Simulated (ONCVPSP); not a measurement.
# Building the ONCV potential for molybdenum (PBE, scalar-relativistic).

The input file (ONCVPSP 4.0.1):

```
# ATOM AND REFERENCE CONFIGURATION
# atsym  z   nc   nv     iexc    psfile
  Mo 42.00    6    3        4      upf
#
#   n    l    f
    1    0    2.00
    2    0    2.00
    2    1    6.00
    3    0    2.00
    3    1    6.00
    3    2   10.00
    4    0    2.00
    4    1    6.00
    4    2    3.00
#
# PSEUDOPOTENTIAL AND OPTIMIZATION
# lmax
    2
#
#   l,   rc,      ep,       ncon, nbas, qcut
    0    1.50    0.00    4    7    8.20
    1    1.10    0.00    3    5    6.30
    2    2.20    0.00    3    8    5.90
#
# LOCAL POTENTIAL
# lloc, lpopt,  rc(5),   dvloc0
    4    5    1.00    1.00
#
# VANDERBILT-KLEINMAN-BYLANDER PROJECTORs
# l, nproj, debl
    0    2    1.70
    1    2    1.90
    2    2    3.40
#
# MODEL CORE CHARGE
# icmod, fcfact, rcfact
    3    6.00    1.55
#
# LOG DERIVATIVE ANALYSIS
# epsh1, epsh2, depsh
   -5.00    5.00    0.04
#
# OUTPUT GRID
# rlmax, drl
    6.00    0.01
#
# TEST CONFIGURATIONS
# ncnf
    4
# nvcnf
#   n    l    f
    4
    4    0    2.00
    4    1    6.00
    4    2    5.00
    5    0    1.00
#
    3
    4    0    2.00
    4    1    6.00
    4    2    5.00
#
    3
    4    0    2.00
    4    1    6.00
    4    2    4.00
#
    4
    4    0    2.00
    4    1    6.00
    4    2    5.50
    5    0    0.50
#
```

Command:

```bash
oncvpsp.x < Mo.dat > Mo.out
```

Output (shortened: citation, most of the input echo, consistency checks and plot data are left out):

```
ONCVPSP  (Optimized Norm-Conservinng Vanderbilt PSeudopotential)
scalar-relativistic version 4.0.1

test_data: must have ncon+3 <= nbas <= ncon+5, l=   1
 for nproj=2
ERROR: test_data found   1 ERROR; stopping
```

The run stopped because the input breaks a rule of the program on the basis size: nbas must lie between ncon + 3 and ncon + 5.

The run took about 0.01 s on one core of a shared server CPU.
